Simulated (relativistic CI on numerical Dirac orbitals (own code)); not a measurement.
Charge states of radon

These numbers are calculated, not measured: Dirac-Coulomb-Breit CI, orbitals from a KLI potential per configuration, a model potential for QED, valence Slater integrals scaled by 0.9 (own radial code, finite nucleus).

Each species is treated in one configuration, given outside its closed core. Radial values are for the open shell of highest l, unscaled and averaged over j; ζ includes the Breit term. Labels give the leading LS character, summed over repeated terms.

| Ion | Configuration | Its lowest level | LS weight (%) | ⟨r⟩ (bohr) | ⟨r²⟩ (bohr²) | g_J | g√(J(J+1)) | ζ (cm⁻¹) |
| --- | --- | --- | --- | --- | --- | --- | --- | --- |
| Rn48+ | 4d2 | 3F_2 | 72 | 0.3356 | 0.1289 | 0.770 | 1.89 | 135900 |
| Rn49+ | 4d | 2D_3/2 | 100 | 0.3335 | 0.1273 | 0.792 | 1.53 | 137800 |
| Rn50+ | 3d10.4s2.4p6 | 1S_0 | 100 |  |  |  | 0.00 |  |
| Rn51+ | 3d10.4s2.4p5 | 2P°_3/2 | 100 | 0.3319 | 0.125 | 1.327 | 2.57 | 1.132e+06 |
| Rn52+ | 3d10.4s2.4p4 | ? | ? | ? | ? | ? | ? | ? |
| Rn53+ | 3d10.4s2.4p3 | J = 3/2 (mixed) | 48 | 0.3289 | 0.1228 | 1.344 | 2.60 | 1.157e+06 |
| Rn54+ | 3d10.4s2.4p2 | 3P_0 | 69 | 0.3274 | 0.1217 |  | 0.00 | 1.17e+06 |
| Rn55+ | 3d10.4s2.4p | 2P°_1/2 | 100 | 0.3259 | 0.1206 | 0.655 | 0.57 | 1.183e+06 |
| Rn56+ | 3d10.4s2 | 1S_0 | 100 |  |  |  | 0.00 |  |
| Rn57+ | 3d10.4s | 2S_1/2 | 100 | 0.3137 | 0.111 | 1.991 | 1.72 |  |
| Rn58+ | 3d10 | 1S_0 | 100 |  |  |  | 0.00 |  |
| Rn59+ | 3d9 | 2D_5/2 | 100 | 0.1445 | 0.02423 | 1.185 | 3.50 | 443100 |
| Rn60+ | 3d8 | 3F_4 | 84 | 0.1435 | 0.0239 | 1.195 | 5.34 | 450100 |
| Rn61+ | 3d7 | 4F_9/2 | 54 | 0.1426 | 0.02358 | 1.201 | 5.97 | 457300 |
| Rn62+ | 3d6 | J = 4 (mixed) | 42 | 0.1417 | 0.02327 | 1.209 | 5.41 | 464500 |
| Rn63+ | 3d5 | J = 5/2 (mixed) | 28 | 0.1408 | 0.02296 | 1.226 | 3.63 | 471900 |
| Rn64+ | 3d4 | 3P_0 | 62 | 0.1399 | 0.02266 |  | 0.00 | 479300 |
| Rn65+ | 3d3 | J = 3/2 (mixed) | 42 | 0.1391 | 0.02237 | 0.745 | 1.44 | 486900 |
| Rn66+ | 3d2 | 3F_2 | 71 | 0.1382 | 0.02208 | 0.766 | 1.88 | 494500 |
| Rn67+ | 3d | 2D_3/2 | 100 | 0.1374 | 0.0218 | 0.781 | 1.51 | 502300 |
| Rn68+ | 3s2.3p6 | 1S_0 | 100 |  |  |  | 0.00 |  |
| Rn69+ | 3s2.3p5 | 2P°_3/2 | 100 | 0.1518 | 0.0268 | 1.315 | 2.55 | 3.912e+06 |
| Rn70+ | 3s2.3p4 | 3P_2 | 68 | 0.1511 | 0.02657 | 1.320 | 3.23 | 3.95e+06 |
| Rn71+ | 3s2.3p3 | J = 3/2 (mixed) | 49 | 0.1505 | 0.02635 | 1.325 | 2.57 | 3.988e+06 |

**Question.** Fill in the row of Rn52+.

**Answer.** Its lowest level 3P_2; LS weight (%) 68; ⟨r⟩ (bohr) 0.3304; ⟨r²⟩ (bohr²) 0.1239; g_J 1.334; g√(J(J+1)) 3.27; ζ (cm⁻¹) 1.145e+06.

Run times: 24 timed runs behind this took 0.04 to 0.08 s of wall time each (median 0.05 s), on one thread (processor not recorded).
